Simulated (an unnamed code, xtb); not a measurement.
CH4BrSi2: 7 structures ranked

7 gas-phase structures of CH4BrSi2, found in a search over its isomers (lower ones may exist). Each was relaxed with GFN2-xTB; where two conformers were screened, the lower at r2SCAN-D4/def2-SVP is listed:

A. a doublet given by its coordinates
B. `[SiH2]C[Si]Br`, a doublet
C. `Br[Si]1C[SiH2]1`, a doublet
D. `C=[Si][SiH2]Br`, a doublet
E. a doublet given by its coordinates
F. `Br[Si@H]1C[SiH]1`, a doublet
G. `[H]/[Si]=C/[SiH2]Br`, a doublet

A (Å):

```csv
atom,x (Å),y (Å),z (Å)
C,-1.0238,1.7852,-0.6118
Br,3.3875,0.5743,-1.3724
Si,0.0506,0.3112,-0.0224
Si,1.9820,-0.8026,-0.0293
H,-1.9391,1.4471,-1.0989
H,-0.4838,2.4048,-1.3260
H,-1.3165,2.4262,0.2207
H,-0.8650,-0.4452,0.8656
```

Close contacts (Å): C1–Si3 1.92, Br2–Si4 2.38, Si3–Si4 2.23, C1–H5 1.09, C1–H6 1.09, C1–H7 1.09, Si3–H8 1.48.

E (Å):

```xyz
8

C    -1.4714    1.4470   -0.4766
Br    3.5683    0.3739    0.5771
Si    0.1822    1.6308    0.5129
Si    1.5533    0.2436   -0.5525
H    -2.2236    2.1134   -0.0622
H    -1.8727    0.4381   -0.4226
H    -1.3574    1.7050   -1.5267
H     2.0566   -0.7425   -1.5388
```

Close contacts (Å): C1–Si3 1.94, Br2–Si4 2.31, Si3–Si4 2.22, C1–H5 1.09, C1–H6 1.09, C1–H7 1.09, Si4–H8 1.48.

Which do you expect lowest at r2SCAN-D4/def2-SVP, and how would the others follow?

Calculated order at r2SCAN-D4/def2-SVP: A (0.000), C (0.092), B (0.187), F (0.272), E (0.417), G (0.722), D (0.968) eV.

Energies above the lowest of each column, in eV; the last columns are at PBE0-D3(BJ)/def2-SVP geometries and were run for some of them only (a dash: not run or not comparable):

| structure | GFN2-xTB | HF/STO-3G | r2SCAN-D4/def2-SVP | PBE0-D3(BJ)/def2-SVP | CCSD(T)/def2-SVP + ΔMP2/def2-TZVPP |
| --- | --- | --- | --- | --- | --- |
| A | 0.152 | 0.263 | 0.000 | 0.000 | 0.000 |
| C | 0.762 | 0.319 | 0.092 | 0.184 | 0.178 |
| B | 0.912 | 0.000 | 0.187 | 0.425 | – |
| F | 0.990 | 0.703 | 0.272 | 0.352 | – |
| E | 0.000 | 0.591 | 0.417 | – | – |
| G | 0.966 | 0.803 | 0.722 | – | – |
| D | 0.906 | 0.699 | 0.968 | – | – |

CCSD(T)/def2-SVP + ΔMP2/def2-TZVPP puts A lowest of those it was run on; GFN2-xTB picks E, HF/STO-3G picks B. Some further structures that were screened fall inside this span and aren't listed. Flexible structures stand in one conformer each, not always the lowest. Frequencies (PBE0-D3(BJ)/def2-SVP) were run for A, C alone. Open shells are spin-unrestricted, some with notable spin contamination. ΔMP2 is the change of the MP2 energy from the smaller to the larger basis.

Over these structures GFN2-xTB departs from r2SCAN-D4/def2-SVP by 0.355 eV on average once a common shift is removed. The r2SCAN-D4/def2-SVP energy: about 2.9 s on a shared host (unnamed code).

Hardware used for the timed runs behind this: 2 threads of Intel Xeon Platinum 8375C (Ice Lake). The machines were shared, and the unnamed code was a development build.
